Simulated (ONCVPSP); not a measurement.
protactinium (Pa): ONCV pseudisation with PBE, scalar-relativistic reference atom.

Input for ONCVPSP 4.0.1:

```
# ATOM AND REFERENCE CONFIGURATION
# atsym  z   nc   nv     iexc    psfile
  Pa 91.00   15    3        4      upf
#
#   n    l    f
    1    0    2.00
    2    0    2.00
    2    1    6.00
    3    0    2.00
    3    1    6.00
    3    2   10.00
    4    0    2.00
    4    1    6.00
    4    2   10.00
    4    3   14.00
    5    0    2.00
    5    1    6.00
    5    2   10.00
    6    0    2.00
    6    1    6.00
    5    3    2.00
    6    2    1.00
    7    0    2.00
#
# PSEUDOPOTENTIAL AND OPTIMIZATION
# lmax
    3
#
#   l,   rc,      ep,       ncon, nbas, qcut
    0    2.85    0.00    3    6    3.00
    1    3.75    0.25    4    8    2.50
    2    4.00    0.00    4    8    4.30
    3    1.20    0.00    4    7   10.20
#
# LOCAL POTENTIAL
# lloc, lpopt,  rc(5),   dvloc0
    4    4    0.90    0.00
#
# VANDERBILT-KLEINMAN-BYLANDER PROJECTORs
# l, nproj, debl
    0    2    0.90
    1    3    4.00
    2    2    0.40
    3    2    2.90
#
# MODEL CORE CHARGE
# icmod, fcfact, rcfact
    3    5.75    1.00
#
# LOG DERIVATIVE ANALYSIS
# epsh1, epsh2, depsh
   -2.00    5.00    0.02
#
# OUTPUT GRID
# rlmax, drl
    6.00    0.01
#
# TEST CONFIGURATIONS
# ncnf
    4
# nvcnf
#   n    l    f
    3
    5    3    2.00
    6    2    1.00
    7    0    1.00
#
    3
    5    3    2.00
    6    2    1.00
    7    0    0.00
#
    3
    5    3    2.00
    6    2    0.00
    7    0    0.00
#
    4
    5    3    2.00
    6    2    1.00
    7    0    1.00
    7    1    1.00
#
```

Command:

```bash
oncvpsp.x < Pa.dat > Pa.out
```

Output (shortened: citation, most of the input echo, consistency checks and plot data are left out):

```
ONCVPSP  (Optimized Norm-Conservinng Vanderbilt PSeudopotential)
scalar-relativistic version 4.0.1

#   n    l    f        energy (Ha)
    1    0    2.00    -4.1546853E+03
    2    0    2.00    -7.7355449E+02
    2    1    6.00    -6.4460780E+02
    3    0    2.00    -1.9454689E+02
    3    1    6.00    -1.5866948E+02
    3    2   10.00    -1.2712722E+02
    4    0    2.00    -4.9199858E+01
    4    1    6.00    -3.7481585E+01
    4    2   10.00    -2.5541853E+01
    4    3   14.00    -1.2821081E+01
    5    0    2.00    -1.0828283E+01
    5    1    6.00    -7.2366864E+00
    5    2   10.00    -3.4216889E+00
    6    0    2.00    -1.6784962E+00
    6    1    6.00    -8.2314797E-01
    5    3    2.00    -8.6325789E-02
    6    2    1.00    -8.6940011E-02
    7    0    2.00    -1.5294154E-01

Reference configufation results
  iterations    26
  all-electron total energy (Ha)   -2.72059121D+04

Begin loop to  construct optimized pseudo wave functions
and semi-local pseudopoentials for all angular momenta

   Wellstate for l =  0  n =  8
     eigenvalue =   0.7471
     asymptotic potential =   1.2471
     half-point radius =  4.9742

Calculating optimized projector #   1

 for l=   0

    Fraction of norm inside rc  0.160649
    Optimizing pswf for qcut=   2.99 a_B^-1,  ecut=   4.48 Ha
    Residual kinetic energy error=  8.45D-05 Ha
 ERROR pspot:  first pseudo wave function has node,          program will stop
 ERROR pspot: try changing psp parameters for this l
```

The run stopped because the optimised pseudo-wave of the first projector has a node, so the radial equation cannot be inverted for a potential.

The run took about 0.38 s on one core of a shared server CPU.
